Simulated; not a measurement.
Consider the redistribution: `[NH2][AlH][Cl]` + `NC#C[SiH3]` → `NC#[C][AlH][NH2]` + `[SiH3]Cl`.

Isolated molecules relaxed with PBE0-D4/def2-TZVP; ΔE leaves out vibrations. CCSD(T)/CBS is the MP2 limit (def2-TZVPP, def2-QZVPP) plus CCSD(T) − MP2 in def2-TZVPP, frozen cores. This one scheme is used for every species. DFT in def2-TZVPP. B3LYP here is the variant with VWN-RPA as its local correlation; programs differ in this. HSE06 is defined as in plane-wave codes. One conformer a species, not always the lowest.

`[NH2][AlH][Cl]`:

Z-matrix (Å, degrees):
```
N
Al 1 1.756
H 1 1.007 2 125.0
H 1 1.007 2 124.3 3 180.0
Cl 2 2.098 1 117.5 3 0.0
H 2 1.570 1 121.9 3 -180.0
```

`NC#C[SiH3]`:

```xyz
9

N     1.347    1.554    1.310
C     0.613    0.702    0.590
C    -0.015   -0.075   -0.097
Si   -0.954   -1.230   -1.119
H     1.025    2.509    1.333
H     1.671    1.218    2.203
H    -2.185   -0.566   -1.620
H    -1.341   -2.417   -0.312
H    -0.162   -1.695   -2.288
```

`NC#[C][AlH][NH2]`:

```xyz
10

N     2.209    0.871    1.751
C     1.329    0.481    0.830
C     0.533    0.076    0.000
Al   -0.651   -0.556   -1.321
N    -2.348   -0.810   -0.903
H     3.076    1.260    1.415
H     1.840    1.337    2.565
H    -0.189   -0.865   -2.800
H    -3.049   -1.144   -1.544
H    -2.750   -0.649    0.006
```

`[SiH3]Cl`:

Cartesian coordinates in Å:
```
Si -0.081 0.025 0.097
Cl 1.212 -0.380 -1.447
H 0.603 -0.278 1.375
H -1.282 -0.826 -0.060
H -0.451 1.458 0.036
```

```json
{"level": "PBE-D4", "ΔE (kJ/mol)": "43.9", "difference from CCSD(T)/CBS": "-0.7"}
{"level": "revPBE-D4", "ΔE (kJ/mol)": "43.4", "difference from CCSD(T)/CBS": "-1.2"}
{"level": "BLYP-D4", "ΔE (kJ/mol)": "43.5", "difference from CCSD(T)/CBS": "-1.1"}
{"level": "r2SCAN-D4", "ΔE (kJ/mol)": "45.4", "difference from CCSD(T)/CBS": "0.8"}
{"level": "B97M-V", "ΔE (kJ/mol)": "44.1", "difference from CCSD(T)/CBS": "-0.5"}
{"level": "PBE0-D4", "ΔE (kJ/mol)": "45.1", "difference from CCSD(T)/CBS": "0.5"}
{"level": "B3LYP-D4", "ΔE (kJ/mol)": "44.8", "difference from CCSD(T)/CBS": "0.2"}
{"level": "r2SCANh-D4", "ΔE (kJ/mol)": "45.7", "difference from CCSD(T)/CBS": "1.1"}
{"level": "r2SCAN0-D4", "ΔE (kJ/mol)": "46.1", "difference from CCSD(T)/CBS": "1.5"}
{"level": "HSE06-D4", "ΔE (kJ/mol)": "45.1", "difference from CCSD(T)/CBS": "0.5"}
{"level": "BHLYP-D4", "ΔE (kJ/mol)": "45.9", "difference from CCSD(T)/CBS": "1.3"}
{"level": "CAM-B3LYP-D4", "ΔE (kJ/mol)": "45.8", "difference from CCSD(T)/CBS": "1.2"}
{"level": "ωB97X-V", "ΔE (kJ/mol)": "44.4", "difference from CCSD(T)/CBS": "-0.2"}
{"level": "ωB97M-V", "ΔE (kJ/mol)": "43.8", "difference from CCSD(T)/CBS": "-0.8"}
{"level": "PBE-QIDH", "ΔE (kJ/mol)": "45.9", "difference from CCSD(T)/CBS": "1.3"}
{"level": "PBE", "ΔE (kJ/mol)": "43.6", "difference from CCSD(T)/CBS": "-1.0"}
{"level": "revPBE", "ΔE (kJ/mol)": "42.7", "difference from CCSD(T)/CBS": "-1.9"}
{"level": "BLYP", "ΔE (kJ/mol)": "42.9", "difference from CCSD(T)/CBS": "-1.7"}
{"level": "r2SCAN", "ΔE (kJ/mol)": "45.3", "difference from CCSD(T)/CBS": "0.7"}
{"level": "PBE0", "ΔE (kJ/mol)": "44.9", "difference from CCSD(T)/CBS": "0.3"}
{"level": "B3LYP", "ΔE (kJ/mol)": "44.3", "difference from CCSD(T)/CBS": "-0.3"}
{"level": "r2SCAN0", "ΔE (kJ/mol)": "46.0", "difference from CCSD(T)/CBS": "1.4"}
{"level": "HSE06", "ΔE (kJ/mol)": "44.8", "difference from CCSD(T)/CBS": "0.2"}
{"level": "BHLYP", "ΔE (kJ/mol)": "45.5", "difference from CCSD(T)/CBS": "0.9"}
{"level": "CAM-B3LYP", "ΔE (kJ/mol)": "45.5", "difference from CCSD(T)/CBS": "0.9"}
{"level": "LC-ωPBE", "ΔE (kJ/mol)": "46.4", "difference from CCSD(T)/CBS": "1.8"}
{"level": "RPA@PBE/def2-TZVPP", "ΔE (kJ/mol)": "40.5", "difference from CCSD(T)/CBS": "-4.1"}
{"level": "HF/def2-SVP", "ΔE (kJ/mol)": "52.3", "difference from CCSD(T)/CBS": "7.7"}
{"level": "MP2/def2-SVP", "ΔE (kJ/mol)": "55.0", "difference from CCSD(T)/CBS": "10.4"}
{"level": "CCSD/def2-SVP", "ΔE (kJ/mol)": "53.4", "difference from CCSD(T)/CBS": "8.8"}
{"level": "CCSD(T)/def2-SVP", "ΔE (kJ/mol)": "53.1", "difference from CCSD(T)/CBS": "8.5"}
{"level": "HF/def2-TZVPP", "ΔE (kJ/mol)": "45.3", "difference from CCSD(T)/CBS": "0.7"}
{"level": "MP2/def2-TZVPP", "ΔE (kJ/mol)": "45.8", "difference from CCSD(T)/CBS": "1.2"}
{"level": "SCS-MP2/def2-TZVPP", "ΔE (kJ/mol)": "44.9", "difference from CCSD(T)/CBS": "0.3"}
{"level": "CCSD/def2-TZVPP", "ΔE (kJ/mol)": "45.1", "difference from CCSD(T)/CBS": "0.5"}
{"level": "CCSD(T)/def2-TZVPP", "ΔE (kJ/mol)": "44.6", "difference from CCSD(T)/CBS": "0.0"}
{"level": "HF/def2-QZVPP", "ΔE (kJ/mol)": "44.9", "difference from CCSD(T)/CBS": "0.3"}
{"level": "HF/CBS(def2)", "ΔE (kJ/mol)": "44.8", "difference from CCSD(T)/CBS": "0.2"}
{"level": "MP2/CBS(def2)", "ΔE (kJ/mol)": "45.8", "difference from CCSD(T)/CBS": "1.2"}
{"level": "CCSD/CBS(def2)", "ΔE (kJ/mol)": "45.1", "difference from CCSD(T)/CBS": "0.5"}
{"level": "CCSD(T)/CBS", "ΔE (kJ/mol)": "44.6", "difference from CCSD(T)/CBS": "0"}
```

Largest T1 diagnostic among the species: 0.013.

At CCSD(T), def2-SVP lies +8.5 kJ/mol from the extrapolated value and def2-TZVPP −0.0 kJ/mol. Leaving LDA and LC-ωPBE aside and taking each functional with its dispersion term where it has one, the values spread over 2.7 kJ/mol, from revPBE-D4 to r2SCAN0-D4. LDA lies +3.2 kJ/mol from PBE without D4.

CCSD(T)/CBS has its own doubt, a few kJ/mol and more with outer-core shells, so smaller differences from it don't rank the levels.

Wall times of runs on species here (5 to 10 atoms): HSE06-D4/def2-TZVPP single point (2 runs), 1.2 to 1.3 s each; PBE0-D4/def2-TZVPP single point (4 runs), 1.1 to 5.5 s each; LC-wPBE/def2-TZVPP single point (2 runs), 2.8 to 4.6 s each; r2SCAN-D4/def2-TZVPP single point (4 runs), 2.9 to 8.5 s each; MP2/def2-QZVPP single point (3 runs), 4.4 to 39 s each; PBE0-D4/def2-TZVP vibrational analysis (4 runs), 13 s to 3.8 min each. They ran on 2 threads of Arm Neoverse V1 (where recorded). Some hosts were shared, and the program was a development build.
